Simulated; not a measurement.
Reactions of C$_{2}$H$_{6}$FGeN, SMILES `C=N[CH](F)[GeH3]`.

Calculated with an electronic-structure code (gas phase, PBE0-D4/def2-TZVP geometries, no zero-point term in ΔE). CCSD(T)/CBS is the MP2 limit (def2-TZVPP, def2-QZVPP) plus CCSD(T) − MP2 in def2-TZVPP, frozen cores. This one scheme is used for every species. Functionals use def2-TZVPP. For Ge, Se outer-core shells are correlated without core-valence functions, which leaves a few kJ/mol of doubt a bond. Scalar relativity is left out up to krypton. Each species was taken in one conformer, which may not be the lowest.

```csv
reaction,PBE0-D4 (kJ/mol),CCSD(T)/CBS(def2) (kJ/mol)
`C=N[CH](F)[GeH3]` + H₂Se → `[GeH3][SeH]` + `C=NCF`,-102,-97
`C=N[CH](F)[GeH3]` + `CO[SiH](C)F` → `CO[Si](C)(F)[GeH3]` + `C=NCF`,-59,-50
`C=N[CH](F)[GeH3]` + `F[SiH]1CN1` → `F[SiH]1C[N]1[GeH3]` + `C=NCF`,-64,-67
`C=N[CH](F)[GeH3]` + `NB(O)Cl` → `NB(Cl)[O][GeH3]` + `C=NCF`,-54,-59
`C=N[CH](F)[GeH3]` + `CF` → `FC[CH](F)[GeH3]` + `C=N`,-11,-16
`C=N[CH](F)[GeH3]` + `CC(=O)O` → `CC(=O)[O][GeH3]` + `C=NCF`,-70,-75
```

Largest T1 diagnostic: 0.015, for `CC(=O)O`.

Wall-clock times of runs on species here: PBE0-D4/def2-TZVP vibrational analysis (12 runs), 4.5 s to 4.8 min each. They ran on 2 to 4 threads of various AMD EPYC and Arm Neoverse processors (where recorded), plus one NVIDIA H100 GPU for one of the runs. Some shared hosts and GPUs; development build.
